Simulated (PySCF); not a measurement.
# Working out the ionisation energy of Po⁺

Po⁺ [Xe] 4f14 5d10 6s2 6p3 (4S) → Po²⁺ [Xe] 4f14 5d10 6s2 6p2 (3P). All numbers are calculated (PySCF 2.14, a scalar-relativistic core potential, in cc-pVTZ-PP with ECP60MDF (5s4p3d1f, 39 functions)). Frozen: 5s2 5p6 5d10. Energies in hartree (1 hartree = 27.21139 eV):

```json
{"part": "UHF", "Po⁺ (lower)": "-236.457496", "Po²⁺ (upper)": "-235.815313"}
{"part": "CCSD correlation", "Po⁺ (lower)": "-0.060757", "Po²⁺ (upper)": "-0.047616"}
{"part": "(T)", "Po⁺ (lower)": "-0.001450", "Po²⁺ (upper)": "-0.000776"}
```

What does Hartree-Fock give?

(-235.815313) − (-236.457496) = 0.642183 hartree = 17.475 eV.

What do CCSD and CCSD(T) give?

The CCSD correlation energies differ by 0.013141 hartree = 0.358 eV and the triples by 0.000674 hartree = 0.018 eV, so CCSD gives 17.833 eV and CCSD(T) 17.851 eV.

Reference: 19.3 ± 1.7 eV (semi-empirical (NIST evaluation); NIST Atomic Spectra Database, ionization energies), between the lowest levels; spin-orbit coupling is absent from the calculation.

What remains against the reference includes basis incompleteness, the frozen core and higher excitations.

Time and hardware: of two of the runs behind this (PySCF), the shorter took 0.32 s of wall time and the longer 0.33 s, on one thread of Arm Neoverse V1. The hosts were shared with other jobs, which can slow a run. Work shared with other runs, such as the integrals, isn't counted.
